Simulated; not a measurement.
All-electron atom: the radon ion Rn70+ in [Ne] 3s2 3p4. Method: scalar-relativistic Kohn-Sham, LDA (Slater exchange, Perdew-Wang correlation), spin-polarised, spherical densities, point nucleus; open shells are filled with parallel spins first (spin-orbit coupling, left out, can overturn this in heavy ions); computed with a radial shooting solver on a logarithmic mesh with Libxc functionals.

Unscreened Slater integrals over Kohn-Sham orbitals (eV). They are taken over the spin-up orbitals.

integral    value
F0(3p,3p)  160.60
F2(3p,3p)  79.908
F0(3p,3s)  160.13
G1(3p,3s)  103.90
F0(3p,2p)  212.63
F2(3p,2p)  55.366
G0(3p,2p)  22.391
G2(3p,2p)  24.815
F0(3s,3s)  160.07
F0(3s,2p)  208.93
G1(3s,2p)  22.285
F0(2p,2p)  432.66
F2(2p,2p)  203.85

Derived for the open shells (J is the average intra-shell exchange parameter used in DFT+U). 3p: J = F2/5 = 15.98 eV.

Run time: the run behind this needed 0.16 s of wall time on one thread (processor not recorded).
